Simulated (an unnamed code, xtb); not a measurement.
## Relative energy of two structures of CH3BrClSi+

We compare I, `C[Si+](Cl)Br`, a singlet, with II, a singlet given by its coordinates. Both are isolated ions in the gas phase, relaxed with B3LYP-D3(BJ)/def2-SVP.

I (Å):

```yaml
atoms:
  - { symbol: C, position_ang: [-0.8802, -0.6153, 0.2174] }
  - { symbol: Br, position_ang: [2.2634, -0.5836, -1.2927] }
  - { symbol: Cl, position_ang: [-0.7173, -1.3841, -2.9955] }
  - { symbol: Si, position_ang: [0.1466, -0.8588, -1.2788] }
  - { symbol: H, position_ang: [-1.5688, -1.4706, 0.3280] }
  - { symbol: H, position_ang: [-1.4905, 0.2953, 0.0717] }
  - { symbol: H, position_ang: [-0.2493, -0.5014, 1.1113] }
```

II (Å):

```xyz
7

C    -0.6893   -1.2086   -0.6348
Br   -0.7220   -0.3321    1.2296
Cl    2.5596   -0.5668   -0.4663
Si    0.6690    0.0320   -0.7047
H    -1.6573   -1.0092   -1.1113
H    -0.4559   -2.2711   -0.4955
H     0.4295    1.3932   -1.2003
```

Close contacts (Å): C1–Br2 2.06, C1–Si4 1.84, Br2–Si4 2.41, Cl3–Si4 2.00, C1–H5 1.10, C1–H6 1.10, Si4–H7 1.47.

Estimate E(II) − E(I) at the level CCSD(T)/def2-SVP + ΔMP2/def2-TZVPP.

Calculated at CCSD(T)/def2-SVP + ΔMP2/def2-TZVPP: E(II) − E(I) = +32.5 kcal/mol, so structure I lies lower.

The same difference at several levels:

| level | geometry | E(II) − E(I) (kcal/mol) | departure from the last row (kcal/mol) | job, with rough time for the two |
| --- | --- | --- | --- | --- |
| B3LYP-D3(BJ)/def2-SVP | B3LYP-D3(BJ)/def2-SVP | +35.1 | +2.5 | optimisation, 3.1 min |
| HF/def2-SVP | B3LYP-D3(BJ)/def2-SVP | +37.3 | +4.8 | part of the CCSD(T) run |
| MP2/def2-SVP | B3LYP-D3(BJ)/def2-SVP | +36.4 | +3.9 | part of the CCSD(T) run |
| CCSD(T)/def2-SVP | B3LYP-D3(BJ)/def2-SVP | +34.9 | +2.4 | single point |
| CCSD(T)/def2-SVP + ΔMP2/def2-TZVPP | B3LYP-D3(BJ)/def2-SVP | +32.5 |  | single point, 41 s |

The levels shown agree on the order. The largest departure from CCSD(T)/def2-SVP + ΔMP2/def2-TZVPP is that of HF/def2-SVP, 4.8 kcal/mol. Levels run at GFN2-xTB geometries aren't shown. The last row adds to CCSD(T) the change of the MP2 difference between the two basis sets, here −2.4 kcal/mol.

With harmonic frequencies from B3LYP-D3(BJ)/def2-SVP (ideal gas, rigid rotor, one conformer each, 298.15 K, 1 atm): on the last row, ΔE + ΔZPE = +31.5 kcal/mol. A mode under 50 cm⁻¹ makes harmonic enthalpies and free energies unreliable, so none is given.

The correlated steps freeze 20 core orbitals; the filled d shell of Br is correlated, in a basis made for valence electrons. Codes used: unnamed code; the last row on 1 thread of Intel(R) Xeon(R) Platinum 8259CL CPU @ 2.50GHz (Skylake/Cascade Lake) on a shared host.
